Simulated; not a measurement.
Reactions of GeH6Sn, SMILES `[GeH3][SnH3]`.

Calculated with an electronic-structure code (gas phase, PBE0-D4/def2-TZVP geometries, no zero-point term in ΔE). CCSD(T)/CBS is the MP2 limit (def2-TZVPP, def2-QZVPP) plus CCSD(T) − MP2 in def2-TZVPP, frozen cores. This one scheme is used for every species, atoms too. Functionals use def2-TZVPP. Open shells (•) are unrestricted, without spin–orbit coupling. Spin–orbit coupling would lower the free atoms: a little for F. def2 core potentials past Kr. Bonds to Ge, Sn are less sure, by a few kJ/mol each and by 10 to 20 or more in all where they break to atoms, as the def2 sets lack core-valence functions. Scalar relativity is left out up to krypton. One conformer a species, not always the lowest.

```tsv
reaction	B2PLYP (kJ/mol)	CCSD(T)/CBS(def2) (kJ/mol)
`[GeH3][SnH3]` + `[AlH2][SH]` → `[AlH2][S][SnH3]` + GeH₄	-19	-23
`[GeH3][SnH3]` + `OC(O)F` → `OC(F)[O][GeH3]` + `[SnH4]`	11	19
`[GeH3][SnH3]` + `F[SiH](F)F` → `F[Si](F)(F)[SnH3]` + GeH₄	36	38
`[GeH3][SnH3]` + `NCS` → `SC[NH][GeH3]` + `[SnH4]`	36	40
`[GeH3][SnH3]` + `[OH][GeH]([OH])[SiH3]` → `[OH][Ge]([OH])([SiH3])[GeH3]` + `[SnH4]`	15	18
`[GeH3][SnH3]` + `F[SiH]1CO1` → `F[Si]1([GeH3])CO1` + `[SnH4]`	31	34
`[GeH3][SnH3]` + `N[SiH2]S` → `N[SiH2][S][GeH3]` + `[SnH4]`	-3	-2
`[GeH3][SnH3]` + F• → `[GeH3][SnH2]`• + H–F	-258	-262
`[GeH3][SnH3]` + `C1=CN1` → `[GeH3][N]1C=C1` + `[SnH4]`	60	66
`[GeH3][SnH3]` + `[SiH3]S` → `[SiH3][S][SnH3]` + GeH₄	-19	-23
```

Largest T1 diagnostic: 0.013, for `[GeH3][SnH2]`•.

Wall times of runs on species here (2 to 13 atoms): PBE0-D4/def2-TZVPP single point (23 runs), 0.15 to 11 s each on 2 to 4 threads, plus one NVIDIA H100 GPU for one of the runs; PBE0-D4/def2-TZVP vibrational analysis (19 runs), 1.2 s to 6.4 min each on 2 to 4 threads. They ran on various AMD EPYC, Arm Neoverse and Intel Xeon processors (where recorded). Some hosts and some GPUs were shared, and the program was a development build.
